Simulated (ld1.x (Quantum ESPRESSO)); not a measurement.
Bk (Z = 97): PAW pseudisation with LDA (PZ), scalar-relativistic reference atom.

berkelium (Bk), PAW, made with ld1.x (Quantum ESPRESSO) 7.5 (LDA (PZ), scalar-relativistic). Core [Xe] 4f14 5d10, reference 5f8 6s2 6p6 6d1 7s2 7p0. Waves: 6s (bound): rcut 2.10, rcutus 2.55 bohr; 7s (bound): rcut 2.10, rcutus 2.55 bohr; 6p (bound): rcut 0.45, rcutus 0.65 bohr; 7p (bound, empty): rcut 0.45, rcutus 0.65 bohr; 6d (bound): rcut 3.30, rcutus 4.55 bohr; 6d channel at 1.5 Ry: rcut 3.30, rcutus 4.55 bohr; 5f (bound): rcut 1.15, rcutus 1.50 bohr; 5f channel at 4.3 Ry: rcut 1.15, rcutus 1.50 bohr. Local part: all-electron potential smoothed inside 2.05 bohr (lloc = -1). Core correction: Bessel-smoothed model core inside 0.40 bohr. Augmentation charge: PSQ, inside the norm-conserving radii.

Q: Is a potential produced?

A: No. ld1.x (Quantum ESPRESSO) 7.5 stopped with "new_paw_hamiltonian: negative rho": the spherical valence density built from the smooth waves and the augmentation charge turned negative at some radius. The 6p radius of 0.65 bohr lies inside the outermost node of the all-electron wave at 0.80 bohr.

Time and hardware: the run behind this lasted 0.26 s of wall time on one thread (processor not recorded).
